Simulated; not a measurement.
PBE against CCSD(T) for SH4, multiplicity 1. Each level is taken at its own relaxed geometries (where no basis is named, def2-TZVP; correlated levels with the program's default frozen cores; DFT functionals carry a dispersion term only where D3 is named; B3LYP without a tag has the VWN-RPA local term).

The structure compared is the lowest at CCSD(T) among those that both levels reach and that pass the checks made (modes over 15 cm⁻¹, clear bonding, no singlet with degenerate open orbitals and, where defined, T1 under 0.022 for singlets or 0.03 for open shells and <S²> within 0.1 of the pure value). Its geometry at CCSD(T):

```xyz
5

S      0.1808     0.0000     0.1258
H     -0.8262     0.0000     1.0909
H      0.7359     0.0000    -1.1538
H     -0.0452     1.3674    -0.0314
H     -0.0452    -1.3674    -0.0314
```
Charge 0, spin multiplicity 1.

```csv
quantity,B3LYP/6-31G*,HF/6-31G*,HF,PBE,MP2,CCSD(T)
D4h saddle (square planar; mode on H atoms) above the C4v minimum (kcal/mol),1.4,2.5,3.6,[?],1.1,1.2
mean S–H bond (Å),1.408,1.377,1.378,[?],1.384,1.395
highest mode (cm⁻¹),2311,2573,2517,[?],2440,2334
harmonic zero-point energy (kcal/mol),21.34,23.53,22.97,[?],22.37,21.58
```

### Question
Estimate the withheld PBE values from the levels shown.

### Answer

- D4h saddle (square planar; mode on H atoms) above the C4v minimum (kcal/mol), PBE: 1.4
- mean S–H bond (Å), PBE: 1.412
- highest mode (cm⁻¹), PBE: 2249
- harmonic zero-point energy (kcal/mol), PBE: 20.58

PBE − CCSD(T): D4h saddle (square planar; mode on H atoms) above the C4v minimum (kcal/mol) +0.2; mean S–H bond (Å) +0.017; highest mode (cm⁻¹) -86; harmonic zero-point energy (kcal/mol) -1.00.

Energy differences are electronic, without zero-point terms. The ab initio and DFT runs are restricted. Only some starts were tried; other isomers or loose complexes may lie lower. Modes are matched by rank, not by symmetry. 

CCSD(T) is a level with limits of its own, so these are differences from it and not errors. Differences are taken before rounding.
Bonds are judged by distance (1.2 times the sum of covalent radii, 1.32 for bridging hydrogen, 1.5 where pieces are held stiffly; atoms across a flat four-ring of two O, N, S or halogen bridges, and doubly bridged s-block atoms, are not joined).
